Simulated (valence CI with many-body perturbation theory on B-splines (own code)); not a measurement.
Rg IX: electric-dipole lines

Method: relativistic CI+MBPT: three valence electrons over a frozen Dirac-Fock core [Rn] 5f14, radial functions for each j: 7 s, 7 p, 8 d, 6 f, 4 g, 1 h, with the one-electron correlation potential Σ1 (screened to all orders), the two-electron term Σ2, the three-electron term Σ3, Breit, model QED; selected single and double excitations, second order for the rest (own B-spline code, finite nucleus).

No measured levels were compared; by estimate terms of the open shell hold to 2 to 4 % of their energy, and close levels can change places; different configurations can be misplaced against each other by 1,000 to 8,000 cm⁻¹. The list stops below the first excitations out of the core. The start configuration was taken from a lighter ion of the sequence.

Lines 201 to 250 of 267 in falling wavelength, among levels below 36.683 eV, chosen from the strongest by gf and those to the six lowest levels. Wavelengths and rates use the calculated energies, so an error of 2000 cm⁻¹ moves a line at 52.86 nm by 1.1 % and its rate by three times that or more. Electric multipoles are in the length gauge, E1 and E2 with the static RPA response of the core. Weak lines are less certain than strong ones. Lines between different terms over intervals too small for the method are left out, as are lines whose strength nearly cancels. The highest levels of a list are the least certain.

Levels are named by their leading jj configuration (3d3/2^4 stands for four electrons in 3d with j = 3/2), which in mixed levels can hold well under half, so a name can repeat and another be missing. Letters in brackets count levels of one name in rising energy.

```tsv
λ vac (nm)	Upper	Lower	A (s⁻¹)	S (a.u.) with core polarisation	S without
52.86	(6d3/2 6d5/2 7p1/2) J=7/2 [b]	(6d3/2 6d5/2^2) J=5/2 [a]	3.79e+07	2.21e-02	2.93e-02
52.81	(6d3/2^2 7p1/2) J=3/2	(6d3/2^2 6d5/2) J=3/2	4.72e+07	1.37e-02	1.82e-02
52.64	(6d3/2 6d5/2 7p1/2) J=3/2 [b]	(6d3/2 6d5/2^2) J=5/2 [a]	3.34e+08	9.62e-02	1.39e-01
52.46	(6d5/2^2 7p1/2) J=7/2	(6d5/2^3) J=9/2	1.22e+08	6.96e-02	1.00e-01
52.15	(6d3/2 6d5/2 7p1/2) J=5/2 [b]	(6d3/2 6d5/2^2) J=3/2 [a]	6.46e+07	2.71e-02	3.89e-02
51.74	(6d5/2^2 7p1/2) J=9/2	(6d5/2^3) J=9/2	4.42e+06	3.02e-03	4.40e-03
51.53	(6d3/2 6d5/2 7p1/2) J=7/2 [a]	(6d3/2^2 6d5/2) J=5/2 [b]	3.75e+06	2.03e-03	3.54e-03
51.39	(6d3/2 6d5/2 7p1/2) J=9/2	(6d3/2 6d5/2^2) J=9/2	2.27e+06	1.52e-03	1.73e-03
51.28	(6d3/2 6d5/2 7p1/2) J=5/2 [a]	(6d3/2^2 6d5/2) J=5/2 [b]	1.28e+08	5.13e-02	7.00e-02
51.28	(6d3/2^2 7p1/2) J=3/2	(6d3/2^2 6d5/2) J=5/2 [a]	5.55e+05	1.48e-04	1.92e-04
51.19	(6d3/2 6d5/2 7p1/2) J=3/2 [b]	(6d3/2 6d5/2^2) J=1/2	6.07e+07	1.61e-02	2.29e-02
50.99	(6d3/2 6d5/2 7p1/2) J=3/2 [b]	(6d3/2 6d5/2^2) J=3/2 [a]	1.57e+07	4.12e-03	6.49e-03
50.41	(6d3/2 6d5/2 7p1/2) J=9/2	(6d3/2 6d5/2^2) J=7/2 [a]	1.08e+07	6.85e-03	1.06e-02
50.28	(6d3/2^2 7p1/2) J=1/2	(6d3/2^2 6d5/2) J=1/2	1.05e+08	1.31e-02	1.77e-02
50.27	(6d3/2 6d5/2 7p1/2) J=7/2 [b]	(6d3/2 6d5/2^2) J=9/2	1.84e+05	9.25e-05	1.34e-04
50.20	(6d3/2 6d5/2 7p1/2) J=5/2 [b]	(6d3/2 6d5/2^2) J=7/2 [a]	1.86e+08	6.96e-02	9.94e-02
49.58	(6d3/2 6d5/2 7p1/2) J=3/2 [a]	(6d3/2^2 6d5/2) J=5/2 [b]	1.28e+07	3.07e-03	3.48e-03
49.33	(6d3/2 6d5/2 7p1/2) J=7/2 [b]	(6d3/2 6d5/2^2) J=7/2 [a]	1.30e+07	6.18e-03	8.98e-03
49.25	(6d3/2^2 7p1/2) J=1/2	(6d3/2^2 6d5/2) J=3/2	1.26e+08	1.48e-02	2.20e-02
48.40	(6d3/2 6d5/2 7p1/2) J=5/2 [b]	(6d3/2^2 6d5/2) J=5/2 [b]	9.21e+08	3.09e-01	4.27e-01
47.81	(6d5/2^2 7p1/2) J=7/2	(6d3/2 6d5/2^2) J=7/2 [b]	9.12e+08	3.94e-01	5.65e-01
47.58	(6d3/2 6d5/2 7p1/2) J=7/2 [b]	(6d3/2^2 6d5/2) J=5/2 [b]	2.64e+09	1.12e+00	1.53e+00
47.40	(6d3/2 6d5/2 7p1/2) J=3/2 [b]	(6d3/2^2 6d5/2) J=5/2 [b]	3.28e+09	6.91e-01	9.50e-01
47.22	(6d5/2^2 7p1/2) J=7/2	(6d3/2 6d5/2^2) J=5/2 [b]	4.21e+07	1.75e-02	2.36e-02
47.21	(6d5/2^2 7p1/2) J=9/2	(6d3/2 6d5/2^2) J=7/2 [b]	9.20e+07	4.78e-02	6.05e-02
47.14	(6d3/2^2 7p1/2) J=5/2	(6d3/2^3) J=3/2	1.84e+09	5.72e-01	8.01e-01
47.13	(6d3/2 6d5/2 7p1/2) J=7/2 [a]	(6d3/2^2 6d5/2) J=9/2	2.06e+09	8.53e-01	1.21e+00
46.80	(6d3/2 6d5/2 7p1/2) J=7/2 [a]	(6d3/2^2 6d5/2) J=7/2	1.27e+09	5.12e-01	7.24e-01
46.60	(6d3/2 6d5/2 7p1/2) J=5/2 [a]	(6d3/2^2 6d5/2) J=7/2	5.48e+07	1.64e-02	2.39e-02
46.34	(6d5/2^2 7p1/2) J=7/2	(6d3/2 6d5/2^2) J=5/2 [a]	2.99e+09	1.17e+00	1.62e+00
45.90	(6d3/2 6d5/2 7p1/2) J=5/2 [a]	(6d3/2^2 6d5/2) J=3/2	3.31e+09	9.47e-01	1.33e+00
45.68	(6d5/2^2 7p1/2) J=9/2	(6d3/2 6d5/2^2) J=11/2	5.48e+09	2.58e+00	3.65e+00
45.37	(6d3/2 6d5/2 7p1/2) J=3/2 [a]	(6d3/2^2 6d5/2) J=1/2	3.91e+09	7.21e-01	1.02e+00
45.06	(6d3/2^2 7p1/2) J=3/2	(6d3/2^3) J=3/2	1.06e+10	1.92e+00	2.65e+00
44.93	(6d3/2 6d5/2 7p1/2) J=7/2 [a]	(6d3/2^2 6d5/2) J=5/2 [a]	1.63e+09	5.84e-01	8.13e-01
44.91	(6d3/2 6d5/2 7p1/2) J=1/2	(6d3/2^2 6d5/2) J=1/2	1.84e+09	1.65e-01	2.37e-01
44.74	(6d3/2 6d5/2 7p1/2) J=5/2 [a]	(6d3/2^2 6d5/2) J=5/2 [a]	4.30e+09	1.14e+00	1.59e+00
44.66	(6d3/2 6d5/2 7p1/2) J=9/2	(6d3/2^2 6d5/2) J=9/2	5.62e+09	2.47e+00	3.48e+00
44.53	(6d3/2 6d5/2 7p1/2) J=3/2 [a]	(6d3/2^2 6d5/2) J=3/2	5.64e+08	9.82e-02	1.34e-01
44.36	(6d3/2 6d5/2 7p1/2) J=9/2	(6d3/2^2 6d5/2) J=7/2	8.57e+08	3.69e-01	5.08e-01
44.34	(6d5/2^2 7p1/2) J=7/2	(6d3/2 6d5/2^2) J=9/2	3.12e+09	1.07e+00	1.51e+00
44.20	(6d3/2 6d5/2 7p1/2) J=5/2 [b]	(6d3/2^2 6d5/2) J=7/2	6.92e+09	1.77e+00	2.49e+00
44.09	(6d3/2 6d5/2 7p1/2) J=1/2	(6d3/2^2 6d5/2) J=3/2	6.36e+09	5.38e-01	7.60e-01
43.82	(6d5/2^2 7p1/2) J=9/2	(6d3/2 6d5/2^2) J=9/2	3.45e+09	1.43e+00	2.01e+00
43.81	(6d3/2 6d5/2 7p1/2) J=7/2 [b]	(6d3/2^2 6d5/2) J=9/2	5.39e+09	1.79e+00	2.50e+00
43.60	(6d5/2^2 7p1/2) J=7/2	(6d3/2 6d5/2^2) J=7/2 [a]	4.14e+09	1.35e+00	1.90e+00
43.58	(6d3/2 6d5/2 7p1/2) J=5/2 [b]	(6d3/2^2 6d5/2) J=3/2	6.69e+07	1.64e-02	2.67e-02
43.54	(6d3/2 6d5/2 7p1/2) J=3/2 [b]	(6d3/2^2 6d5/2) J=1/2	8.47e+08	1.38e-01	1.83e-01
43.52	(6d3/2 6d5/2 7p1/2) J=7/2 [b]	(6d3/2^2 6d5/2) J=7/2	4.11e+09	1.34e+00	1.87e+00
43.44	(6d3/2 6d5/2 7p1/2) J=3/2 [a]	(6d3/2^2 6d5/2) J=5/2 [a]	3.04e+09	4.91e-01	6.89e-01
```

The calculation behind this took 82 s (wall time) on one thread of Arm Neoverse V1. The host was shared with other jobs.
